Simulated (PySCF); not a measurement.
Compound: C7H15OPSi.
Numbering: `[CH3:1][CH2:2][P:3]1[CH2:4][CH2:5][C:6]([O:7][CH3:8])=[C:9]1[SiH3:10]` (hydrogens: H11, H12, H13 on C1; H14, H15 on C2; H16, H17 on C4; H18, H19 on C5; H20, H21, H22 on C8; H23, H24, H25 on Si10)

All values: PBE0/pcSseg-1 (PySCF, non-relativistic), on one gas-phase PBE0-D3(BJ)/def2-SVP geometry that isn't relaxed in the solvent. The solvent is an IEF-PCM continuum (van der Waals radii × 1.2). Only the electrostatic response of the medium enters.

Gas phase at PBE0/pcSseg-1: HOMO -5.96 eV, LUMO -0.20 eV, dipole 4.25 D.

Q: What does the continuum do to the energy, the frontier levels and the dipole at PBE0/pcSseg-1 in cyclohexane and chloroform?

A: 
```csv
solvent,ε,E(solvent) − E(gas) (kcal/mol),polarisation term (kcal/mol),distortion of the solute (kcal/mol),HOMO (eV),LUMO (eV),dipole (D)
cyclohexane,2.017,-2.13,-2.31,0.18,-5.97,-0.17,4.84
chloroform,4.711,-4.00,-4.67,0.67,-6.01,-0.18,5.37
```

Polarisation term: ½ Σ q·V over the induced surface charges. Distortion: the rise of the solute's own energy as its density leaves the gas-phase optimum. From cyclohexane to chloroform the lowering changes by a factor 1.88, Onsager's factor (ε − 1)/(2ε + 1) by 1.76 and ε itself by 2.3.

Q: Which radius a makes the point-dipole formula ΔE = −[(ε − 1)/(2ε + 1)]·μ²/a³ give the value in chloroform, with the gas-phase dipole?

A: μ = 1.671 au and |ΔE| = 0.00638 Eh give a = 2.85 Å; the farthest nucleus lies 4.38 Å from the centroid of the nuclei, so such a sphere wouldn't even hold the nuclei. The formula assumes a rigid point dipole at the centre of a sphere.

Q: Which ESP-fitted charges (PBE0/pcSseg-1) respond most in chloroform (means over atoms taken as equivalent)?

A: 
| atoms | environment | gas (e) | solvent (e) | change |
| --- | --- | --- | --- | --- |
| P3 | phosphine phosphorus | -0.356 | -0.438 | -0.082 |
| C4 | sp3 carbon bound to phosphorus | +0.077 | +0.127 | +0.050 |
| C5 | allylic carbon | -0.371 | -0.415 | -0.044 |
| C6 | vinylic carbon bearing oxygen | +0.493 | +0.527 | +0.034 |
| O7 | ether oxygen | -0.305 | -0.333 | -0.028 |
| C2 | sp3 carbon bound to phosphorus | +0.237 | +0.264 | +0.027 |
| H18/H19 | methylene hydrogen | +0.121 | +0.143 | +0.022 |
| C1 | methyl carbon | -0.349 | -0.367 | -0.018 |

Q: Which Mayer bond orders change most in chloroform?

A: 
```csv
bond,length (Å),gas,solvent,change
O7–C8,1.405,0.902,0.887,-0.015
C6–C9,1.354,1.697,1.686,-0.011
C9–Si10,1.860,0.885,0.894,+0.009
C6–O7,1.345,1.050,1.059,+0.009
P3–C4,1.876,0.949,0.956,+0.007
C5–C6,1.508,1.027,1.033,+0.006
C5–H18,1.102,0.926,0.921,-0.005
C5–H19,1.106,0.914,0.909,-0.005
```

Q: How do the nuclear quadrupole coupling constants eQVzz/h respond in chloroform?

A: 
```json
{"nucleus": "17O at O7", "Q (barn)": "-0.0256", "gas (MHz)": "-11.46", "solvent (MHz)": "-11.27", "η gas": "0.57", "η solvent": "0.56"}
```

Run times: 3 timed runs behind this (PBE0/pcSseg-1 NMR shielding; inputs of 25 atoms) needed 67 to 71 s of wall time each, on one thread of Arm Neoverse V1. The hosts were shared, so the times are rough.
